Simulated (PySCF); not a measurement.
Members of one family of related compounds. Computed, not measured: TDDFT PBE0/def2-SVPD, vertical, gas phase, core orbitals frozen in the response in PySCF. Geometries: PBE0-D3(BJ)/def2-SVP; one conformer of each isolated species. Triplets are in the Tamm–Dancoff approximation. Atoms past krypton carry core potentials; spin–orbit coupling is left out.

Question: Rank by computed lowest triplet energy, lowest first.
A. ZnMeI (`[CH3][Zn][I]`)
B. ZnMeCl (`[CH3][Zn][Cl]`)
C. ZnMe(NH2) (`[CH3][Zn][NH2]`)
D. ZnMe(vinyl) (`C=[CH][Zn][CH3]`)
E. ZnMe(CF3) (`[CH3][Zn][C](F)(F)F`)
F. ZnMeF (`[CH3][Zn][F]`)
G. ZnMe(CN) (`[CH3][Zn][C]#N`)
H. ZnMe(SeMe) (`[CH3][Zn][Se]C`)

Answer: H (3.97 eV), D (4.10 eV), C (4.76 eV), A (5.19 eV), G (5.50 eV), E (5.67 eV), B (5.94 eV), F (6.08 eV).

```
             SMILES  T1 (eV)  first f ≥ 0.01 (nm)  α (au)  gap (eV)  LUMO (eV)         S1 mainly
     [CH3][Zn][Se]C     3.97                  261    82.6      5.57      -0.72         H→L (99%)
    C=[CH][Zn][CH3]     4.10                  211    63.1      6.72      -0.57         H→L (98%)
     [CH3][Zn][NH2]     4.76                  234    47.1      6.59      -0.08         H→L (93%)
       [CH3][Zn][I]     5.19                  225    75.5      6.75      -0.79     H-1/H→L (98%)
     [CH3][Zn][C]#N     5.50                  196    49.3      7.64      -1.16     H→L/L+1 (98%)
[CH3][Zn][C](F)(F)F     5.67                  179    52.2      7.37      -0.67     H→L/L+1 (99%)
      [CH3][Zn][Cl]     5.94                  184    51.1      8.00      -0.65  H-2/H-1→L (≥96%)
       [CH3][Zn][F]     6.08                  171    35.6      8.20      -0.61         H→L (94%)
```

H and L stand for HOMO and LUMO. A slash joins orbitals within 0.01 eV of each other, whose weights are summed (≥ marks a lower bound).

Cost: 8 timed runs behind this (TDDFT PBE0/def2-SVPD; inputs of 6 to 10 atoms) took 5.9 to 37 s of wall time each (median 14 s), on one thread of various AMD EPYC, Arm Neoverse and Intel Xeon processors (where recorded). Some hosts were shared with other jobs.
